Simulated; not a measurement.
Ba IV, configuration [Kr] 4d10 5s2 5p5.

Method: scalar-relativistic Kohn-Sham, BLYP, spin-polarised, spherical densities, finite nucleus; open shells are filled with parallel spins first (spin-orbit coupling, left out, can overturn this in heavy ions); Fermi nuclear charge, rms radius 4.8378 fm; computed with a radial shooting solver on a logarithmic mesh with Libxc functionals.

Energy parts (hartree):
total: -8134.0590
kinetic: 8586.6029
electron-nucleus: -19631.1098
Hartree: 3107.8991
exchange-correlation: -197.4513

Orbitals (lengths in bohr, moments of r in powers of bohr; <r^-3> diverges for s and p1/2; r(90%) holds 90 % of the orbital's charge):
orbital  occ.  eigenvalue (hartree)      <r^2>  r(90%)  <r^-3>
1s up       1             -1370.299  0.0008884  0.0461       -
1s down     1             -1370.297  0.0008884  0.0461       -
2s up       1             -217.3940    0.01421   0.170       -
2s down     1             -217.3929    0.01421   0.170       -
2p up       3             -195.0639    0.01129   0.157    7028
2p down     3             -195.0620    0.01129   0.157    7028
3s up       1             -46.62473    0.09743   0.429       -
3s down     1             -46.62287    0.09743   0.429       -
3p up       3             -39.46549    0.09747   0.435    1382
3p down     3             -39.46337    0.09747   0.435    1382
3d up       5             -29.05984    0.08389   0.417   190.0
3d down     5             -29.05780    0.08388   0.417   190.0
4s up       1              -9.89479     0.5121   0.969       -
4s down     1              -9.89058     0.5120   0.968       -
4p up       3              -7.58413     0.5818    1.04   289.6
4p down     3              -7.57985     0.5815    1.04   289.6
4d up       5              -4.22877     0.7423    1.21   32.01
4d down     5              -4.22312     0.7403    1.20   32.06
5s up       1              -2.13180      2.875    2.29       -
5s down     1              -2.10302      2.875    2.29       -
5p up       3              -1.55522      3.781    2.65   43.44
5p down     2              -1.52598      3.807    2.66   43.38

The highest occupied level is 5p down at -41.524 eV. The spin density at the nucleus is -0.8733 e/bohr^3 (1s -0.2880, 2s 0.0720, 3s 0.0618, 4s 0.2019, 5s -0.9210).

Timing: the run behind this took 0.21 s of wall time on one thread (processor not recorded).
